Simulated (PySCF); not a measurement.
Compound: C2H12O2SSi3.
Structure used (PBE0-D3(BJ)/def2-SVP), in Å, numbered top down from 1:
```xyz
20
C2H12O2SSi3 angstrom
C      2.3217   -0.6928    0.3512
S      1.2928    0.3986   -0.6132
O      1.3775   -0.0535   -2.0042
O      1.6703    1.7692   -0.2645
C     -0.3961    0.1384   -0.0834
Si    -1.3526    1.7056   -0.6468
Si    -0.6131    0.0051    1.7986
Si    -1.1081   -1.3774   -0.9941
H      1.9984   -1.7314    0.2084
H      2.2999   -0.3941    1.4070
H      3.3295   -0.5474   -0.0607
H     -2.7867    1.2871   -0.7080
H     -1.2040    2.7910    0.3624
H     -0.8959    2.1338   -1.9948
H     -0.2333   -1.3637    2.2651
H     -2.0521    0.2494    2.1071
H      0.2385    1.0198    2.4830
H     -1.4275   -1.0526   -2.4099
H     -0.1480   -2.5158   -0.9039
H     -2.3625   -1.7561   -0.2729
```

Level of theory: TDDFT CAM-B3LYP/def2-SVPD, vertical, gas phase, core orbitals frozen in the response (PySCF 2.14.0, density-fitted response routines).

Kohn–Sham orbitals with the atoms that hold most of them (Löwdin shares over 4%, at most four atoms; ? is withheld):

```json
{"orbital": "LUMO+2", "ε (eV)": "1.17", "atoms": "Si7 13%, Si6 13%, S2 10%, Si8 9%"}
{"orbital": "LUMO+1", "ε (eV)": "0.86", "atoms": "Si7 26%, Si8 10%, H15 9%, H17 9%"}
{"orbital": "LUMO", "ε (eV)": "?", "atoms": "?"}
{"orbital": "HOMO", "ε (eV)": "-9.89", "atoms": "O4 30%, O3 23%, C5 14%, S2 11%"}
{"orbital": "HOMO-1", "ε (eV)": "-10.02", "atoms": "?"}
{"orbital": "HOMO-2", "ε (eV)": "-10.49", "atoms": "C5 19%, O4 17%, O3 15%, Si6 9%"}
{"orbital": "HOMO-3", "ε (eV)": "-10.59", "atoms": "O4 22%, O3 16%, C5 16%, Si7 9%"}
```

Q: Which atoms hold the HOMO-1, and with what shares?

A: O3 (bonded to S) 38%; O4 (bonded to S) 26%; C5 (bonded to S and 3 Si) 14%; Si8 (bonded to C and 3 H) 6%. By element: oxygen 65%, carbon 14% or more, silicon 6% or more.

Q: Give the leading atoms of the LUMO.

A: Si7 (bonded to C and 3 H) 14%; Si8 (bonded to C and 3 H) 13%; S2 (bonded to 2 C and 2 O) 9%; Si6 (bonded to C and 3 H) 9%. By element: silicon 36%, sulfur 9%.

Q: What is the LUMO energy, and the HOMO–LUMO gap?

A: ε(LUMO) = 0.70 eV; the gap is 10.59 eV (0.3892 hartree).

Q: How does S1 compare with the orbital gap of 10.59 eV?

A: S1 is at 7.77 eV (f = 0.0026), 2.82 eV below the gap, made of HOMO→LUMO+2 (26%), HOMO→LUMO (24%), HOMO→LUMO+4 (10%). Its leading pair isn't HOMO and LUMO; the energies of that pair differ by 11.07 eV. 

Next come S2 at 7.91 eV (f 0.012), HOMO-1→LUMO (28%), HOMO-1→LUMO+1 (18%), HOMO-1→LUMO+2 (12%); S3 at 7.93 eV (f 0.094), HOMO→LUMO (55%), HOMO→LUMO+6 (8%); S4 at 7.99 eV (f 0.0095), HOMO-1→LUMO (38%), HOMO-1→LUMO+6 (17%), HOMO-1→LUMO+4 (16%); S5 at 8.10 eV (f 0.0074), HOMO→LUMO+6 (21%), HOMO→LUMO+2 (20%), HOMO→LUMO+1 (19%).

Löwdin shares depend on the basis, the more so with diffuse functions.

The run took 23 min wall on one thread of an Arm Neoverse N1, no GPU, on a shared host, and the process peaked at 1.4 GiB of memory.
